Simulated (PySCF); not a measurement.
Two species compared at the same levels of theory.

First species: DMI[e], C5H10N2O.
InChI=1S/C5H10N2O/c1-6-3-4-7(2)5(6)8/h3-4H2,1-2H3

Second species: C5H7GeNO2.
SMILES: `N#C[C@H]1[C@H](C=C)[O][GeH2][O]1`

Levels: CAM-B3LYP/def2-SVPD for HOMO energy, LUMO energy, HOMO–LUMO gap and static isotropic polarisability; TDDFT CAM-B3LYP/def2-SVPD for lowest singlet excitation; TDA CAM-B3LYP/def2-SVPD for lowest triplet excitation (Tamm–Dancoff); ΔSCF CAM-B3LYP/def2-SVPD for vertical ionisation energy. Geometries: PBE0-D3(BJ)/def2-SVP. All species are isolated and taken at one optimised geometry, non-relativistic unless stated; the electronic structure was computed with PySCF and density fitting.

```csv
property,column X,column Y
HOMO energy,-7.94 eV,-9.39 eV
LUMO energy,1.15 eV,0.23 eV
HOMO–LUMO gap,9.09 eV,9.62 eV
lowest singlet excitation,6.16 eV,6.79 eV
lowest triplet excitation (Tamm–Dancoff),6.03 eV,4.38 eV
static isotropic polarisability,78.4 au,92.6 au
vertical ionisation energy,8.57 eV,10.18 eV
```

Task: Which column belongs to which species?

Result: Column X is the first species and column Y the second. The first has 18 atoms and 62 electrons, the second 16 and 92.

Task: How does each property change from the first species to the second?

Result: HOMO energy -1.45 eV; LUMO energy -0.92 eV; HOMO–LUMO gap +0.53 eV; lowest singlet excitation +0.63 eV; lowest triplet excitation (Tamm–Dancoff) -1.65 eV; static isotropic polarisability +14.2 au; vertical ionisation energy +1.61 eV.

On the first: The principal polarisabilities are 61.1, 82.2 and 92.1 au; their mean is the isotropic value. S1 lies 2.93 eV below the HOMO–LUMO gap; its leading configuration is HOMO→LUMO, weight 0.91.

On the second: S1 lies 2.83 eV below the HOMO–LUMO gap; its leading configuration is HOMO−1→LUMO, weight 0.72. The ΔSCF ionisation energy exceeds −ε(HOMO) by 0.79 eV with CAM-B3LYP. Relativistic effects, spin–orbit coupling among them, are left out although an element past zinc is present.

One conformer stands for the species.

Time and hardware: of two timed runs behind this (TDDFT CAM-B3LYP/def2-SVPD; inputs of 16 to 18 atoms), the shorter took 3.1 min of wall time and the longer 8.4 min, on one thread (processor not recorded).
